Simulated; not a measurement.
The numbers below are computed, except where a source is named.
Sb XIV, configuration [Kr] 4d2 (the NIST ground configuration).

Code: a radial shooting solver on a logarithmic mesh with Libxc functionals. Model: scalar-relativistic Kohn-Sham, r2SCAN, spin-polarised, spherical densities, finite nucleus; open shells are filled with parallel spins first (spin-orbit coupling, left out, can overturn this in heavy ions); meta-GGA in the generalised Kohn-Sham scheme; Fermi nuclear charge, rms radius 4.6802 fm.

Energy parts (hartree):
total: -6424.05029
kinetic: 6722.20123
electron-nucleus: -15134.99488
Hartree: 2149.29462
exchange-correlation: -160.55126

Orbitals (lengths in bohr, moments of r in powers of bohr; r(max) is where P^2 peaks; r(90%) holds 90 % of the orbital's charge):
orbital  occ.  eigenvalue (hartree)      <r>      <r^4>   r(max)  r(90%)
1s up       1             -1126.371  0.02843  3.131e-06  0.01835  0.0511
1s down     1             -1126.371  0.02843  3.131e-06  0.01835  0.0511
2s up       1             -181.0845   0.1225  0.0005391   0.1036   0.189
2s down     1             -181.0370   0.1225  0.0005390   0.1036   0.189
2p up       3             -163.5633   0.1071  0.0003890  0.08306   0.174
2p down     3             -163.5279   0.1071  0.0003888  0.08305   0.174
3s up       1             -43.99363   0.3286    0.02318   0.2988   0.483
3s down     1             -43.98156   0.3286    0.02313   0.2989   0.483
3p up       3             -38.24154   0.3267    0.02439   0.2923   0.490
3p down     3             -38.22401   0.3266    0.02432   0.2924   0.490
3d up       5             -29.52858   0.3030    0.02154   0.2435   0.476
3d down     5             -29.49233   0.3030    0.02147   0.2437   0.475
4s up       1             -15.06143   0.7451     0.5496   0.7026    1.06
4s down     1             -14.90850   0.7448     0.5505   0.7016    1.06
4p up       3             -13.14472   0.7799     0.6777   0.7310    1.12
4p down     3             -12.98948   0.7797     0.6789   0.7303    1.12
4d up       2             -10.24917   0.8363     0.9569   0.7697    1.23
4d down     0             -10.08944   0.8354     0.9562   0.7689    1.23
4f up       0              -7.15900   0.9140      1.520   0.7748    1.39
4f down     0              -6.99893   0.9087      1.504   0.7695    1.38
5s up       0              -7.06868    1.424      6.948    1.408    1.99
5s down     0              -6.91216    1.429      7.149    1.405    2.01
5p up       0              -6.33827    1.517      9.025    1.505    2.13
5p down     0              -6.17889    1.532      9.485    1.510    2.16
5d up       0              -5.25265    1.686      14.06    1.676    2.38

The highest occupied level is 4d up at -278.89 eV. The spin density at the nucleus is -3.525 e/bohr^3 (1s -0.022, 2s -3.258, 3s 1.619, 4s -1.865). Summed over all electrons, <r^2> = 9.157 bohr^2, which gives a Langevin (diamagnetic) susceptibility term of -7.25 x 10^-6 cm^3/mol. Spin moment in Bohr magnetons: 2. For comparison, the ionisation energy in NIST's Atomic Spectra Database is 292 eV (theoretical). In exact Kohn-Sham theory the highest level is minus the ionisation energy, but local and semilocal functionals leave it too shallow, through self-interaction and a potential that decays too fast; potentials with the right tail come closer.

The calculation behind this took 0.25 s of wall time on one thread (processor not recorded).
